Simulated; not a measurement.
Calculated with an electronic-structure code (gas phase, PBE0-D4/def2-TZVP geometries, no zero-point term in ΔE). CCSD(T)/CBS is the MP2 limit (def2-TZVPP, def2-QZVPP) plus CCSD(T) − MP2 in def2-TZVPP, frozen cores. Functionals use def2-TZVPP. For Ga, Ge outer-core shells are correlated without core-valence functions, which leaves a few kJ/mol of doubt a bond. Scalar relativity is left out up to krypton. Each species was taken in one conformer, which may not be the lowest.

Reaction (formal exchange of groups at a Ga–C bond): `C=[C](O)[GaH][CH3]` + `[CH3][GeH2][C]#N` → `[CH3][GaH][GeH2][C]#N` + `C=C(C)O`

```tsv
level	ΔE (kJ/mol)
r2SCAN	-40.9
MP2/def2-TZVPP	-27.0
MP2/CBS(def2)	-28.3
CCSD/CBS(def2)	-33.4
```

(1) What does CCSD(T)/CBS give? (Best estimate.)

Largest T1 diagnostic among the species: 0.013.

Answers

(1) The program gave: -31.5 kJ/mol. The listed levels differ from it by -9.4, 4.5, 3.2, -1.9 kJ/mol.

In def2-TZVPP, CCSD(T) changes the Hartree–Fock value by +8.9 kJ/mol (the triples alone add +1.8 kJ/mol) and MP2 changes it by +12.1 kJ/mol.

CCSD(T)/CBS has its own doubt, a few kJ/mol and more with outer-core shells, so smaller differences from it don't rank the levels.

Wall-clock times of runs on species here: PBE0-D4/def2-TZVP vibrational analysis (3 runs), 61 s to 4.5 min each. They ran on 2 to 4 threads of Arm Neoverse V1 (where recorded). Some shared hosts; development build.
